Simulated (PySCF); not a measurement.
C6H6O, SMILES C1(=CCO1)CC#C.

Coordinates come from a B3LYP-D3(BJ)/def2-SVP optimisation. The structure was generated by enumeration, and PubChem lists no compound with its InChIKey, so it may never have been made. One conformer was computed; it need not be the lowest.

Calculation: PySCF 2.14.0 with B3LYP-D3(BJ)/def2-SVP.

Harmonic, unscaled wavenumbers; measured fundamentals usually lie a few per cent lower.

```tsv
mode	ν (cm⁻¹)	IR (km/mol)	moving atoms (share of kinetic energy)
1	59	1.2	C 50 %, O 29 %, H 21 %
2	108	1.4	C 73 %, H 19 %
3	257	8.9	C 58 %, H 31 %, O 11 %
4	322	1.4	C 55 %, H 25 %, O 19 %
5	337	8.2	C 66 %, H 34 %
6	447	10.8	C 77 %, H 16 %
7	598	3.3	C 71 %, H 20 %, O 9 %
8	682	31.3	H 87 %, C 10 %
9	695	38.0	H 78 %, C 22 %
10	708	35.1	H 76 %, C 24 %
11	774	14.9	C 78 %, H 15 %
12	894	16.9	C 46 %, H 37 %, O 17 %
13	926	24.4	H 52 %, C 38 %, O 10 %
14	934	25.8	C 54 %, O 32 %, H 14 %
15	965	2.1	C 77 %, H 21 %
16	991	6.1	H 59 %, C 39 %
17	1058	21.5	C 49 %, O 34 %, H 17 %
18	1109	0.3	H 88 %
19	1143	27.5	H 62 %, C 37 %
20	1209	5.2	C 54 %, H 44 %
21	1226	8.2	H 80 %, C 19 %
22	1317	17.0	H 60 %, C 38 %
23	1352	41.2	C 57 %, H 34 %, O 9 %
24	1416	6.8	H 92 %
25	1465	3.3	H 87 %, C 13 %
26	1716	37.5	C 95 %
27	2237	2.4	C 91 %, H 9 %
28	3019	6.4	H 94 %
29	3058	34.9	H 95 %
30	3083	2.7	H 91 %, C 9 %
31	3124	15.2	H 90 %, C 10 %
32	3282	0.5	H 90 %, C 10 %
33	3472	71.2	H 85 %, C 15 %
```
